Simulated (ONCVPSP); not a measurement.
**iron (Fe) ONCV: all-electron and pseudo phase curves**

| Property | Result |
| --- | --- |
| Element | iron (Fe) |
| Generator | ONCVPSP 4.0.1 |
| Type | optimised norm-conserving Vanderbilt (ONCV) |
| Functional | PBE |
| Relativity | scalar-relativistic |
| Frozen core | [Ne] |
| Valence charge | 16 |
| Reference configuration | 3s2 3p6 3d6 4s1 (charge +1) |
| Partial waves | 3s+4s: rc 1.45 bohr, ncon 3, nbas 7, qcut 7.7 1/bohr, 2 projectors; 3p: rc 1.35 bohr, ncon 4, nbas 7, qcut 10.3 1/bohr, 2 projectors, debl 2.3 Ha; 3d: rc 0.90 bohr, ncon 3, nbas 7, qcut 9.7 1/bohr, 2 projectors, debl 1.1 Ha |
| Local potential | polynomial inside 0.60 bohr (lpopt 5, dvloc0 0 Ha) |
| Core correction | Teter function, fcfact 3.5, rcfact 1.05 |

In the p channel the program set the typed energies aside and used -2.520, 0.250 Ha.

The phase is arctan(r·R′/R) of the radial function R(r), unwrapped; energies in Ha, scanned from -5 to 5 Ha. A pole is an energy at which the radial function vanishes at the test radius. The pseudo phase is shifted by a multiple of π to meet the all-electron one at the reference energy, and phase errors are pseudo minus all-electron; the curves can meet again beyond the range given. Levels narrower than the energy grid can be missing from the lists of poles.

Q: For each channel, where are the poles, and over which energies does the pseudopotential scatter like the atom?

A:

```csv
channel,radius (bohr),reference energy (Ha),"poles, all-electron","poles, pseudo",unbroken range about the reference energy with phases within 0.05 rad,phase error 1 Ha above the reference energy (rad)
s,1.47,-0.45,-3.41,-3.41,below 4.6,-0.002
p,1.37,-2.52,-1.81,-1.81,the whole range,-0.000
d,0.91,-0.59,3.31,3.30,the whole range,-0.000
```

Phases in the d channel:

| E (Ha) | all-electron | pseudo |
| --- | --- | --- |
| -4.96 | 0.890 | 0.889 |
| -4.72 | 0.853 | 0.851 |
| -4.48 | 0.809 | 0.808 |
| -4.24 | 0.760 | 0.759 |
| -4.00 | 0.704 | 0.703 |
| -3.76 | 0.639 | 0.637 |
| -3.52 | 0.563 | 0.562 |
| -3.28 | 0.476 | 0.475 |
| -3.04 | 0.375 | 0.374 |
| -2.80 | 0.260 | 0.258 |
| -2.56 | 0.130 | 0.129 |
| -2.32 | -0.013 | -0.014 |
| -2.08 | -0.163 | -0.164 |
| -1.84 | -0.315 | -0.316 |
| -1.60 | -0.463 | -0.464 |
| -1.36 | -0.601 | -0.602 |
| -1.12 | -0.726 | -0.727 |
| -0.88 | -0.836 | -0.837 |
| -0.64 | -0.933 | -0.933 |
| -0.40 | -1.016 | -1.017 |
| -0.16 | -1.089 | -1.089 |
| 0.08 | -1.151 | -1.152 |
| 0.32 | -1.206 | -1.206 |
| 0.56 | -1.254 | -1.255 |
| 0.80 | -1.297 | -1.298 |
| 1.04 | -1.335 | -1.336 |
| 1.28 | -1.370 | -1.370 |
| 1.52 | -1.401 | -1.401 |
| 1.76 | -1.429 | -1.429 |
| 2.00 | -1.455 | -1.455 |
| 2.24 | -1.479 | -1.480 |
| 2.48 | -1.502 | -1.502 |
| 2.72 | -1.523 | -1.524 |
| 2.96 | -1.543 | -1.544 |
| 3.20 | -1.562 | -1.563 |
| 3.44 | -1.581 | -1.581 |
| 3.68 | -1.599 | -1.599 |
| 3.92 | -1.616 | -1.617 |
| 4.16 | -1.633 | -1.634 |
| 4.40 | -1.649 | -1.651 |
| 4.64 | -1.666 | -1.668 |
| 4.88 | -1.683 | -1.685 |

Time and hardware: the ONCVPSP run behind this took 2.9 s (wall time) on one thread (processor not recorded).
